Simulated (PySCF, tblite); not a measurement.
Isomers of C4H5FNOS (doublet state). Computed values, GFN2-xTB/tblite, gas phase, harmonic and unscaled. This tight-binding method is rough: wavenumbers can miss measured ones by several per cent, in bad cases by 10 to 20. Modes of hydrogen on sulfur can be 10 to 20 % off. One conformer each. Open shells enter through the occupations alone, without spin polarisation, and single modes of such species can be off by tens of per cent.

Electronic energies: B3LYP/pcH-1 single points on the GFN2-xTB geometries (PySCF, gas phase).

```csv
SMILES,"electronic energy, lowest = 0 (kJ/mol)"
[H]/N=[C]/CC(=S)OCF,86.3
C[C](C#N)[S@@](=O)CF,166.8
N#CC[C](S)OCF,58.7
FCO[C@@H]1[N]C=CS1,0.0
```

Question: How do GFN2-xTB zero-point energies change the relative energies?

Answer: 
```
              SMILES  ZPE (kJ/mol)  of it from modes above 1550 cm⁻¹  electronic (kJ/mol)  with ZPE, lowest = 0 (kJ/mol)  lowest mode (cm⁻¹)  rings
  FCO[C@@H]1[N]C=CS1         228.1                              89.4                  0.0                            0.0                  33      1
       N#CC[C](S)OCF         217.4                              99.3                 58.7                           48.0                  28      0
 [H]/N=[C]/CC(=S)OCF         222.8                             102.5                 86.3                           81.1                  35      0
C[C](C#N)[S@@](=O)CF         218.7                             102.5                166.8                          157.5                  44      0
```

The zero-point energies span 10.7 kJ/mol, from `N#CC[C](S)OCF` to `FCO[C@@H]1[N]C=CS1`. The order is unchanged.

Question: And how do the electronic energies of GFN2-xTB itself compare?

Answer: `FCO[C@@H]1[N]C=CS1` 0.0; `N#CC[C](S)OCF` 139.0; `[H]/N=[C]/CC(=S)OCF` 157.7; `C[C](C#N)[S@@](=O)CF` 200.2 kJ/mol, lowest = 0. Against the energies above, taken from the same isomer `FCO[C@@H]1[N]C=CS1`, the largest difference is 80.3 kJ/mol.

Question: What do entropy and thermal enthalpy add at 298.15 K and 1 bar (rigid rotor, harmonic oscillator, one conformer each)?

Answer: 
```csv
SMILES,point group,symmetry number,S (J/(mol K)),H − H(0) (kJ/mol),ZPE + H − H(0) − TS (kJ/mol)
FCO[C@@H]1[N]C=CS1,C1,1,382.1,22.98,137.1
N#CC[C](S)OCF,C1,1,412.1,26.90,121.4
[H]/N=[C]/CC(=S)OCF,C1,1,413.0,26.44,126.1
C[C](C#N)[S@@](=O)CF,C1,1,419.3,28.37,122.1
```

S holds R ln(2S + 1) for the spin.

Wall times with 13 atoms in the input: PySCF (4 runs), 68 to 97 s each. They ran on one thread of Arm Neoverse V1 or Arm Neoverse V2. The times give a sense of scale. The hosts were shared with other jobs, which can slow a run.
